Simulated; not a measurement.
Series: H-ended zinc-blende III-V and SiC nanodots of 14 atoms. Isolated molecules, 0 K electronic values unless said otherwise. Each species was relaxed from one start; no search for lower structures was made at this level. In the def2 sets, heavy atoms carry core potentials.

All values below come from PBE-D3(BJ)/def2-SVP run with an electronic-structure code. All candidates: neutral, multiplicity 1.

```
Item                                      Value
--------------------------------------  -------
vertical ionisation energy (Delta-SCF)  7.58 eV
dipole moment                           12.31 D
HOMO–LUMO gap                           4.17 eV
```

### Question
Identify which member has these values.
A) C7Si7H20 nanodot
B) Ga7N7H20 nanodot
C) Ga7Sb7H20 nanodot
D) Al7P7H20 nanodot

### Answer
B, Ga7N7H20 nanodot. The others give Al7P7H20 nanodot: 7.79 eV, 7.49 D, 4.17 eV; C7Si7H20 nanodot: 8.35 eV, 1.74 D, 5.72 eV; Ga7Sb7H20 nanodot: 7.49 eV, 9.10 D, 3.29 eV
